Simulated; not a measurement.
V I, configuration [Ne] 3s2 3p5 3d3 4s2 4d1 (not the ground configuration). Method: scalar-relativistic Kohn-Sham, LDA (Slater exchange, Perdew-Wang correlation), spin-unpolarised, spherical densities, finite nucleus; Fermi nuclear charge, rms radius 3.6002 fm; computed with a radial shooting solver on a logarithmic mesh with Libxc functionals.

X-ray form factor f0, the Fourier transform of the density (f0(0) = 23):

sin(theta)/lambda (1/angstrom),f0 (electrons)
0.05,21.615
0.1,19.963
0.15,18.253
0.2,16.616
0.25,15.139
0.3,13.804
0.4,11.505
0.5,9.724
0.6,8.442
0.8,6.904
1,5.942
1.25,4.892
1.5,3.922
2,2.493

The calculation behind this took 0.07 s of wall time on one thread (processor not recorded).
